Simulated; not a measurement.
[OsCp(CO)2(PF3)]+ (C7H5F3O2OsP⁺). Charge 1, multiplicity 1. Geometry PBE-D4/def2-SVP; atoms count from 1.

```xyz
19

Os   -0.4875    0.0195    0.0788
C     1.6470   -0.8209    0.1493
C     1.0675   -0.9642    1.4502
C     0.7610    0.3475    1.9632
C     1.1884    1.3092    0.9734
C     1.7254    0.5981   -0.1442
H     2.0083   -1.6349   -0.4920
H     0.8811   -1.9150    1.9677
H     0.3433    0.5759    2.9517
H     1.1148    2.4013    1.0640
H     2.1561    1.0494   -1.0478
C    -1.7826    1.4361    0.1540
O    -2.5103    2.3248    0.2475
C    -1.8460   -1.2663    0.5152
O    -2.6157   -2.0639    0.8300
P    -0.8502   -0.2768   -2.1281
F    -0.4920    0.9387   -3.0832
F    -2.3084   -0.6317   -2.6323
F    -0.0003   -1.4268   -2.8177
```

In the def2 sets Os takes a core potential; there is no spin–orbit coupling.

Question: Estimate the Mulliken populations from the PBE0/def2-TZVP orbitals of the program.

Answer: 
```json
{"atom": "Os1", "charge (e)": "0.51", "d electrons": "6.50"}
{"atom": "C2", "charge (e)": "-0.13", "d electrons": "–"}
{"atom": "C3", "charge (e)": "-0.19", "d electrons": "–"}
{"atom": "C4", "charge (e)": "-0.13", "d electrons": "–"}
{"atom": "C5", "charge (e)": "-0.17", "d electrons": "–"}
{"atom": "C6", "charge (e)": "-0.16", "d electrons": "–"}
{"atom": "H7", "charge (e)": "0.21", "d electrons": "–"}
{"atom": "H8", "charge (e)": "0.20", "d electrons": "–"}
{"atom": "H9", "charge (e)": "0.20", "d electrons": "–"}
{"atom": "H10", "charge (e)": "0.20", "d electrons": "–"}
{"atom": "H11", "charge (e)": "0.21", "d electrons": "–"}
{"atom": "C12", "charge (e)": "0.07", "d electrons": "–"}
{"atom": "O13", "charge (e)": "-0.03", "d electrons": "–"}
{"atom": "C14", "charge (e)": "0.07", "d electrons": "–"}
{"atom": "O15", "charge (e)": "-0.03", "d electrons": "–"}
{"atom": "P16", "charge (e)": "0.71", "d electrons": "–"}
{"atom": "F17", "charge (e)": "-0.18", "d electrons": "–"}
{"atom": "F18", "charge (e)": "-0.17", "d electrons": "–"}
{"atom": "F19", "charge (e)": "-0.18", "d electrons": "–"}
```
Mulliken values depend strongly on the basis.

Question: And the Mayer bond orders between heavy atoms (over 0.3)?

Answer: Os1–C2 0.39 (2.30 Å); Os1–C3 0.37 (2.29 Å); Os1–C4 0.41 (2.28 Å); Os1–C5 0.36 (2.30 Å); Os1–C6 0.38 (2.30 Å); Os1–C12 1.13 (1.92 Å); Os1–C14 1.13 (1.92 Å); Os1–P16 1.02 (2.26 Å); C2–C3 1.25 (1.43 Å); C2–C6 1.16 (1.45 Å); C3–C4 1.22 (1.44 Å); C4–C5 1.20 (1.44 Å); C5–C6 1.26 (1.43 Å); C12–O13 2.34 (1.15 Å); C14–O15 2.35 (1.15 Å); P16–F17 1.15 (1.59 Å); P16–F18 1.17 (1.58 Å); P16–F19 1.15 (1.59 Å).
